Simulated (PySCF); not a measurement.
# Finite-field polarisability of Cs⁻ (caesium, charge -1)

[Xe] 6s2, closed-shell 1S. Calculation: PySCF 2.14, in def2-TZVPPD with the def2 core potential (46 electrons) (5s4p3d1f, 39 functions); scalar relativity through the core potential. Frozen: nothing. Energy changes in a uniform field (μhartree):

| axis | F (au) | HF | MP2 | CCSD | CCSD(T) |
| --- | --- | --- | --- | --- | --- |
| x | 0.00039 | -101.844 | -78.973 | -98.104 | -97.768 |
| x | 0.00078 | -407.059 | -315.710 | -391.803 | -390.471 |

Task: Derive α along x at CCSD(T) from the two fields.

Result: With ΔE = −αF²/2 − γF⁴/24, α = −(16 ΔE(F) − ΔE(2F))/(6F²) = 1286 bohr³.

Task: And the mean polarisability at each level?

Result: HF 1340, MP2 1039, CCSD 1291, CCSD(T) 1286 bohr³.

The polarisability of an anion needs two sets of diffuse s and p functions; this basis lacks them, so these values show the method and not the converged property.
